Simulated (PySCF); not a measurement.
Problem. Give a PBE0-D3(BJ)/def2-SVP geometry of `N#CC([SiH3])([SiH3])[SiH3]`.

Solution. 
```xyz
15
C2H9NSi3 angstrom
N      0.2066    0.6807    2.8669
C      0.1712    0.4994    1.7198
C      0.1287    0.2746    0.2971
Si    -0.7985    1.7244   -0.5392
Si     1.9177    0.1776   -0.3741
Si    -0.7868   -1.3687   -0.0519
H     -0.8247    1.4638   -2.0090
H     -2.1906    1.7904   -0.0099
H     -0.0749    2.9980   -0.2623
H      1.8412   -0.0580   -1.8463
H      2.6174    1.4653   -0.1009
H      2.6318   -0.9525    0.2856
H     -0.8138   -1.5710   -1.5308
H     -0.0541   -2.4904    0.6018
H     -2.1786   -1.2803    0.4747
```

Any rigid rotation of these coordinates is as good. Atoms count from 1 in this order. All 3 C–Si bonds measure 1.913 Å. Si4 (SiH3 silicon) is tetrahedral (angles from 107.9° to 110.5°).

Bonds between heavy atoms (Å): N1≡C2 1.162, C2–C3 1.441, C3–Si4 1.913, C3–Si5 1.913, C3–Si6 1.913.

The calculation used PySCF 2.14.0, PBE0-D3(BJ)/def2-SVP geometry optimisation, gas phase.

Point group: C3v (tolerance 0.08 Å). Whether it is a minimum is left open (no frequencies).

Cost: the PBE0-D3(BJ)/def2-SVP geometry optimisation behind this (15 atoms in its input) took 90 s of wall time on one thread (processor not recorded).
